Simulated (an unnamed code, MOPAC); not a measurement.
C₉H₂₅N₃Sn, SMILES `C[CH](C)[Sn]([N](C)C)([N](C)C)[N](C)C`, neutral singlet in the gas phase. In the def2 sets core potentials replace the inner electrons of Sn.

Z-matrix (Å, degrees):
```
Sn
N 1 2.0353
C 2 1.4369 1 120.22
H 3 1.1013 2 110.51 1 -23.91
H 3 1.1089 4 107.40 2 121.47
H 3 1.1126 4 107.61 5 114.35
C 2 1.4369 3 114.47 4 -178.74
H 7 1.1013 2 110.51 3 178.72
H 7 1.1089 8 107.39 2 -121.47
H 7 1.1126 8 107.61 9 -114.35
N 1 2.0458 2 101.12 3 163.42
C 11 1.4363 1 120.55 2 160.38
H 12 1.1022 11 111.19 1 -29.98
H 12 1.1087 13 106.79 11 121.27
H 12 1.1125 13 107.20 14 113.83
C 11 1.4387 12 113.73 13 179.85
H 16 1.1014 11 110.51 12 -179.99
H 16 1.1086 17 107.27 11 -121.10
H 16 1.1121 17 107.59 18 -114.52
N 1 2.0460 2 101.14 3 43.13
C 20 1.4364 1 120.51 2 -160.47
H 21 1.1022 20 111.19 1 30.24
H 21 1.1087 22 106.78 20 -121.26
H 21 1.1125 22 107.20 23 -113.82
C 20 1.4388 21 113.72 22 -179.82
H 25 1.1014 20 110.51 21 179.90
H 25 1.1085 26 107.27 20 121.08
H 25 1.1122 26 107.59 27 114.52
C 1 2.1666 2 116.56 3 -76.81
H 29 1.1035 1 106.60 2 -179.77
C 29 1.5244 30 109.38 1 118.34
H 31 1.1006 29 112.54 30 -57.48
H 31 1.1024 32 107.26 29 122.78
H 31 1.1043 32 107.64 33 114.91
C 29 1.5245 30 109.38 31 123.45
H 35 1.1006 29 112.53 30 57.59
H 35 1.1024 36 107.26 29 -122.76
H 35 1.1043 36 107.65 37 -114.91
```
Charge 0, multiplicity 1.

All levels are single points at this geometry (PBE0-D3(BJ)/def2-SVP); Pople sets use spherical d functions. Orbital energies aren't observables, and empty levels follow the basis.

CAM-B3LYP-D3(BJ)/def2-SVP in the unnamed code gives gap (eV) = 8.34.

### Question
Estimate the gap (eV) from each of these levels: PBE-D3(BJ)/def2-SVP in the unnamed code; PBE0-D3(BJ)/def2-SVP in the unnamed code; AM1 in MOPAC; PM3 in MOPAC; PM6 in MOPAC; PM7 in MOPAC.

### Answer

```tsv
level	gap (eV)
PBE-D3(BJ)/def2-SVP in the unnamed code	3.62
PBE0-D3(BJ)/def2-SVP in the unnamed code	5.93
AM1 in MOPAC	7.91
PM3 in MOPAC	7.61
PM6 in MOPAC	8.03
PM7 in MOPAC	8.90
```
